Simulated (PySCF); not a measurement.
## Radial density of Md⁶³⁺ (mendelevium, charge +63)

r2SCANh, [Kr] 4d2, high-spin 3F determinant. All numbers are calculated (PySCF 2.14, the spin-free X2C one-electron Hamiltonian (Gaussian nucleus), in an uncontracted even-tempered set (18 s from 10 bohr⁻², ratio 2.5; 14 p from 14 bohr⁻², ratio 2.5; 8 d from 14 bohr⁻², ratio 2.5; 4 f from 55 bohr⁻², ratio 2.7; 3 g from 82 bohr⁻², ratio 2.7)).

| r (bohr) | 4πr²ρ (e/bohr) | 4πr²(ρα − ρβ) |
| --- | --- | --- |
| 0.0108 | 140.7 | 0.0048 |
| 0.0181 | 138.2 | 0.0659 |
| 0.0304 | 196.6 | 0.5634 |
| 0.0512 | 168.7 | 2.6758 |
| 0.0861 | 170.7 | 4.0140 |
| 0.145 | 124.7 | 0.0049 |
| 0.244 | 60.54 | 9.6263 |
| 0.410 | 12.53 | 2.5686 |
| 0.690 | 0.02551 | 0.0080 |

Densities and radii are taken from the X2C orbitals without a picture-change correction, which distorts them close to the nucleus.

Spin-orbit coupling is strong in this species (close to jj coupling), so the high-spin LS determinant is a model state, not a physical level.
